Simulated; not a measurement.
Reaction (redistribution): `CB[NH][AlH][CH3]` + `OB[CH2][AlH2]` → `CBCBO` + `[CH3][AlH][NH][AlH2]`

Program: an electronic-structure code. Geometries: PBE0-D4/def2-TZVP. ΔE: electronic, gas phase. CBS: MP2 limit from def2 TZ/QZ plus the TZ coupled-cluster correction, frozen cores. Functionals use def2-TZVPP. One conformer a species, not always the lowest.

| level | ΔE (kcal/mol) |
| --- | --- |
| PBE-D4 | 6.9 |
| MP2/def2-QZVPP | 5.7 |

What does CCSD(T)/CBS give? (Best estimate.)

The program gave: +5.8 kcal/mol. The listed levels differ from it by 1.1, -0.1 kcal/mol.

Largest T1 diagnostic among the species: 0.012.

CCSD(T)/CBS has its own doubt, a few kJ/mol and more with outer-core shells, so smaller differences from it don't rank the levels.

Wall-clock times of runs on species here: CCSD(T)/def2-TZVPP single point (4 runs), 98 s to 8.9 min each. They ran on 2 to 4 threads of Arm Neoverse V1 or Arm Neoverse V2. Shared hosts; development build.
